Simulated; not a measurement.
Relaxation of H8O2Si3 (intended: SMILES O[Si@@H]([SiH3])O[SiH3]; torsions set: Si3-Si2-O4-Si5 = -60 deg, H6-O1-Si2-Si3 = -120 deg, O1-Si2-Si3-H8 = 120 deg). Method: PBE0/def2-TZVP, restricted as run.

Input:
```yaml
crystal:
  periodic: [false, false, false]
  atoms:
    - { symbol: O, position_ang: [1.0352, 2.3307, -0.754] }
    - { symbol: Si, position_ang: [0.5206, 0.6989, -0.6257] }
    - { symbol: Si, position_ang: [1.2267, -0.1188, 1.3324] }
    - { symbol: O, position_ang: [-1.2007, 0.6475, -0.6949] }
    - { symbol: Si, position_ang: [-1.6535, -1.005, -0.528] }
    - { symbol: H, position_ang: [0.1969, 2.8499, -0.8443] }
    - { symbol: H, position_ang: [1.1383, -0.0667, -1.7233] }
    - { symbol: H, position_ang: [0.0663, -0.5446, 2.1285] }
    - { symbol: H, position_ang: [1.966, 0.9245, 2.0582] }
    - { symbol: H, position_ang: [2.1091, -1.2706, 1.0953] }
    - { symbol: H, position_ang: [-1.1656, -1.5467, 0.7502] }
    - { symbol: H, position_ang: [-1.1192, -1.7951, -1.6488] }
    - { symbol: H, position_ang: [-3.1202, -1.1039, -0.5456] }
basis:
  gaussian: { orbitals: def2-TZVP }
hamiltonian:
  xc: pbe0
magnetization:
  spin_polarized: false
relax:
  f_tol: 0.004
  max_steps: 150
  escape_saddle: false
```

Output:

```
[...]
reference -27848.75723978 eV, -1023.4229519963 hartree; 33, 33 occupied and 188, 188 virtual orbitals, 1458 factors
relax step  29: F+E_penalty+E_count = -27848.75719862 eV  Δ(F+E_penalty+E_count) = +1.435e-4 eV  max|allowed force component| = 8.817e-2 eV/Å  Δτ_max = 0.0591 Å  (30 SCF iters, rejected (line search))
these checks for a lower state are left out or cut short: starts, cluster_reference, orbital_swaps, neighbouring_geometries, increment
integrals: 0.17 GiB planned
1458 factors; their error is unknown
mean field: 1.45 GiB planned
mean field -27848.75751518 eV, -1023.4229621169 hartree, gradient 8.7e-6 eV, S^2 0.000000; 0 other end points of the search recorded, 0 dependent functions left out
the calculation of the forces begins
reference -27848.75755625 eV, -1023.4229636264 hartree; 33, 33 occupied and 188, 188 virtual orbitals, 1458 factors
relax step  30: F+E_penalty+E_count = -27848.75751518 eV  Δ(F+E_penalty+E_count) = -1.730e-4 eV  max|allowed force component| = 2.875e-2 eV/Å  Δτ_max = 0.0292 Å  (31 SCF iters, accepted)
these checks for a lower state are left out or cut short: starts, cluster_reference, orbital_swaps, neighbouring_geometries, increment
integrals: 0.17 GiB planned
1458 factors; their error is unknown
mean field: 1.45 GiB planned
mean field evaluation 224: about -27848.6506 eV, gradient 2.0e-2 eV
mean field -27848.75745826 eV, -1023.4229600252 hartree, gradient 8.8e-6 eV, S^2 0.000000; 0 other end points of the search recorded, 0 dependent functions left out
the calculation of the forces begins
reference -27848.75749947 eV, -1023.4229615397 hartree; 33, 33 occupied and 188, 188 virtual orbitals, 1458 factors
relax step  31: F+E_penalty+E_count = -27848.75745826 eV  Δ(F+E_penalty+E_count) = +5.692e-5 eV  max|allowed force component| = 7.008e-2 eV/Å  Δτ_max = 0.0490 Å  (30 SCF iters, rejected (line search))
these checks for a lower state are left out or cut short: starts, cluster_reference, orbital_swaps, neighbouring_geometries, increment
integrals: 0.17 GiB planned
1458 factors; their error is unknown
mean field: 1.45 GiB planned
mean field -27848.75764129 eV, -1023.4229667515 hartree, gradient 8.7e-6 eV, S^2 0.000000; 0 other end points of the search recorded, 0 dependent functions left out
the calculation of the forces begins
reference -27848.75768242 eV, -1023.4229682630 hartree; 33, 33 occupied and 188, 188 virtual orbitals, 1458 factors
relax step  32: F+E_penalty+E_count = -27848.75764129 eV  Δ(F+E_penalty+E_count) = -1.261e-4 eV  max|allowed force component| = 3.545e-2 eV/Å  Δτ_max = 0.0240 Å  (31 SCF iters, accepted)
these checks for a lower state are left out or cut short: starts, cluster_reference, orbital_swaps, neighbouring_geometries, increment
integrals: 0.17 GiB planned
1458 factors; their error is unknown
mean field: 1.45 GiB planned
mean field -27848.75770180 eV, -1023.4229689754 hartree, gradient 8.7e-6 eV, S^2 0.000000; 0 other end points of the search recorded, 0 dependent functions left out
the calculation of the forces begins
reference -27848.75774300 eV, -1023.4229704893 hartree; 33, 33 occupied and 188, 188 virtual orbitals, 1458 factors
relax step  33: F+E_penalty+E_count = -27848.75770180 eV  Δ(F+E_penalty+E_count) = -6.051e-5 eV  max|allowed force component| = 3.814e-2 eV/Å  Δτ_max = 0.0192 Å  (30 SCF iters, accepted)
these checks for a lower state are left out or cut short: starts, cluster_reference, orbital_swaps, neighbouring_geometries, increment
integrals: 0.17 GiB planned
1458 factors; their error is unknown
mean field: 1.45 GiB planned
mean field -27848.75775711 eV, -1023.4229710079 hartree, gradient 8.7e-6 eV, S^2 0.000000; 0 other end points of the search recorded, 0 dependent functions left out
the calculation of the forces begins
reference -27848.75779834 eV, -1023.4229725229 hartree; 33, 33 occupied and 188, 188 virtual orbitals, 1458 factors
relax step  34: F+E_penalty+E_count = -27848.75775711 eV  Δ(F+E_penalty+E_count) = -5.531e-5 eV  max|allowed force component| = 3.342e-2 eV/Å  Δτ_max = 0.0089 Å  (32 SCF iters, accepted)
these checks for a lower state are left out or cut short: starts, cluster_reference, orbital_swaps, neighbouring_geometries, increment
integrals: 0.17 GiB planned
1458 factors; their error is unknown
mean field: 1.45 GiB planned
mean field evaluation 256: about -27848.7579 eV, gradient 8.8e-6 eV
mean field -27848.75786237 eV, -1023.4229748760 hartree, gradient 8.7e-6 eV, S^2 0.000000; 0 other end points of the search recorded, 0 dependent functions left out
the calculation of the forces begins
reference -27848.75790366 eV, -1023.4229763934 hartree; 33, 33 occupied and 188, 188 virtual orbitals, 1458 factors
relax step  35: F+E_penalty+E_count = -27848.75786237 eV  Δ(F+E_penalty+E_count) = -1.053e-4 eV  max|allowed force component| = 1.791e-2 eV/Å  Δτ_max = 0.0252 Å  (31 SCF iters, accepted)
these checks for a lower state are left out or cut short: starts, cluster_reference, orbital_swaps, neighbouring_geometries, increment
integrals: 0.17 GiB planned
1458 factors; their error is unknown
mean field: 1.45 GiB planned
mean field -27848.75788038 eV, -1023.4229755381 hartree, gradient 8.7e-6 eV, S^2 0.000000; 0 other end points of the search recorded, 0 dependent functions left out
the calculation of the forces begins
reference -27848.75792171 eV, -1023.4229770567 hartree; 33, 33 occupied and 188, 188 virtual orbitals, 1458 factors
relax step  36: F+E_penalty+E_count = -27848.75788038 eV  Δ(F+E_penalty+E_count) = -1.802e-5 eV  max|allowed force component| = 8.132e-3 eV/Å  Δτ_max = 0.0129 Å  (32 SCF iters, accepted)
these checks for a lower state are left out or cut short: starts, cluster_reference, orbital_swaps, neighbouring_geometries, increment
integrals: 0.17 GiB planned
1458 factors; their error is unknown
mean field: 1.45 GiB planned
mean field -27848.75788563 eV, -1023.4229757310 hartree, gradient 8.7e-6 eV, S^2 0.000000; 0 other end points of the search recorded, 0 dependent functions left out
the calculation of the forces begins
reference -27848.75792699 eV, -1023.4229772506 hartree; 33, 33 occupied and 188, 188 virtual orbitals, 1458 factors
relax step  37: F+E_penalty+E_count = -27848.75788563 eV  Δ(F+E_penalty+E_count) = -5.250e-6 eV  max|allowed force component| = 3.829e-3 eV/Å  Δτ_max = 0.0125 Å  (32 SCF iters, accepted)
these checks for a lower state are left out or cut short: starts, cluster_reference, orbital_swaps, neighbouring_geometries, increment
integrals: 0.17 GiB planned
1458 factors; their error is unknown
mean field: 1.45 GiB planned
mean field -27848.75788722 eV, -1023.4229757891 hartree, gradient 1.0e-5 eV, S^2 0.000000; 0 other end points of the search recorded, 0 dependent functions left out
the calculation of the forces begins
reference -27848.75792858 eV, -1023.4229773091 hartree; 33, 33 occupied and 188, 188 virtual orbitals, 1458 factors
relax step  38: F+E_penalty+E_count = -27848.75788722 eV  Δ(F+E_penalty+E_count) = -1.582e-6 eV  max|allowed force component| = 3.195e-3 eV/Å  Δτ_max = 0.0049 Å  (24 SCF iters, accepted)
integrals: 0.17 GiB planned
1458 factors; their error is unknown
mean field: 1.45 GiB planned
mean field evaluation 288: about -27848.7579 eV, gradient 2.2e-1 eV
mean field -27848.75788722 eV, -1023.4229757891 hartree, gradient 1.1e-5 eV, S^2 0.000000; 1 other end points of the search recorded, 0 dependent functions left out
the calculation of the forces begins
reference -27848.75792858 eV, -1023.4229773091 hartree; 33, 33 occupied and 188, 188 virtual orbitals, 1458 factors
Total energy: -27848.75792858 eV, -1023.4229773091 hartree
Atom 0 at     0.055995     2.194951    -0.246716 Å, force     0.001014    -0.002548     0.000785 eV/Å
Atom 1 at     0.670968     0.698321    -0.542543 Å, force     0.000893     0.000060    -0.001401 eV/Å
Atom 2 at     1.559139    -0.030667     1.501943 Å, force     0.000443     0.000167     0.003195 eV/Å
Atom 3 at    -0.474606    -0.328278    -1.099850 Å, force     0.000548     0.001578     0.002114 eV/Å
Atom 4 at    -1.839733    -1.171532    -0.777023 Å, force    -0.002796    -0.000829    -0.000722 eV/Å
Atom 5 at    -0.179768     2.743088    -0.997229 Å, force    -0.000369     0.001134    -0.000629 eV/Å
Atom 6 at     1.686674     0.774123    -1.627225 Å, force     0.000370     0.000398    -0.000424 eV/Å
Atom 7 at     0.521152    -0.013930     2.567846 Å, force    -0.000188    -0.000111    -0.000322 eV/Å
Atom 8 at     2.684932     0.851543     1.911485 Å, force    -0.000188     0.000704    -0.000825 eV/Å
Atom 9 at     2.074885    -1.420648     1.365246 Å, force    -0.000878     0.000144    -0.001632 eV/Å
Atom 10 at    -1.814948    -1.677753     0.621068 Å, force     0.000056     0.000268    -0.000549 eV/Å
Atom 11 at    -1.914364    -2.316365    -1.716907 Å, force    -0.000197     0.000260     0.000512 eV/Å
Atom 12 at    -3.030425    -0.302755    -0.960095 Å, force     0.001292    -0.001227    -0.000101 eV/Å
Dipole moment:    -0.072557     0.101067    -0.211205 e Å
```

Vibrations at the relaxed geometry, end of the output:

```
Atom 5 at    -0.179768     2.743088    -0.997229 Å, force    -0.000391     0.001139    -0.000612 eV/Å
Atom 6 at     1.686674     0.774123    -1.627225 Å, force     0.000374     0.000371    -0.000445 eV/Å
Atom 7 at     0.521152    -0.013930     2.567846 Å, force    -0.000246    -0.000098    -0.000460 eV/Å
Atom 8 at     2.684932     0.851543     1.911485 Å, force    -0.000201     0.000711    -0.000823 eV/Å
Atom 9 at     2.074885    -1.420648     1.365246 Å, force    -0.000880     0.000168    -0.001622 eV/Å
Atom 10 at    -1.814948    -1.677752     0.621068 Å, force     0.000076     0.000378    -0.000494 eV/Å
Atom 11 at    -1.914364    -2.316365    -1.716907 Å, force    -0.000206     0.000268     0.000478 eV/Å
Atom 12 at    -3.030425    -0.302755    -0.960095 Å, force     0.001294    -0.001267    -0.000106 eV/Å
Dipole moment:    -0.072558     0.101067    -0.211205 e Å
Vibrations: 27.14 50.05 65.59 86.50 145.76 203.96 242.26 330.39 409.71 506.34 522.29 603.62 728.29 731.45 748.28 834.33 851.00 882.31 931.83 937.20 945.23 953.47 957.55 986.01 1117.90 2201.72 2214.90 2221.32 2223.57 2228.06 2231.18 2243.22 3910.12 cm⁻¹, zero-point energy 2.124627 eV
```

Outcome: the intended bonds are there; minimum. Bonds are judged by distance (1.2 times the sum of covalent radii, 1.32 for bridging hydrogen, 1.5 where pieces are held stiffly; atoms across a flat four-ring of two O, N, S or halogen bridges, and doubly bridged s-block atoms, are not joined).
